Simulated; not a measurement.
Values are calculated unless marked as measured or tabulated.
All-electron atom: Cn VI in [Rn] 5f14 6d7 (not the ground configuration). Level of theory: non-relativistic Kohn-Sham, PBE, spin-polarised, spherical densities, point nucleus; open shells are filled with parallel spins first (spin-orbit coupling, left out, can overturn this in heavy ions); relativity is left out, which matters for an element this heavy (a radial shooting solver on a logarithmic mesh with Libxc functionals).

Normalised radial functions P(r) = r R(r), r in bohr:

```
   r/bohr * 6s down (the largest magnitude, 1.16, reaches the edge; | marks zero)
0.0006938                             |*
0.0009328                             |*
 0.001254                             |*
 0.001686                             | *
 0.002249                             | *
 0.003024                             |  *
 0.004065                             |  *
 0.005465                             |   *
 0.007348                             |   *
   0.0098                             |  *
  0.01318                             | *
  0.01772                             *
  0.02382                          *  |
  0.03202                        *    |
  0.04271                        *    |
  0.05742                           * |
   0.0772                             |    *
   0.1038                             |       *
   0.1384                             |  *
   0.1861                     *       |
   0.2502                   *         |
   0.3364                             |   *
   0.4523                             |              *
   0.6033                             |    *
   0.8111           *                 |
    1.091  *                          |
    1.466          *                  |
    1.971                      *      |
    2.629                           * |
    3.535                             *
    4.752                             *
```

6s down: eigenvalue -136.59 eV, 5 radial nodes at r = 0.0170, 0.0623, 0.150, 0.314, 0.645 bohr, <r> = 1.15 bohr, 90 % of the charge inside 1.61 bohr.

Time and hardware: the run behind this took 0.36 s of wall time on one thread (processor not recorded).
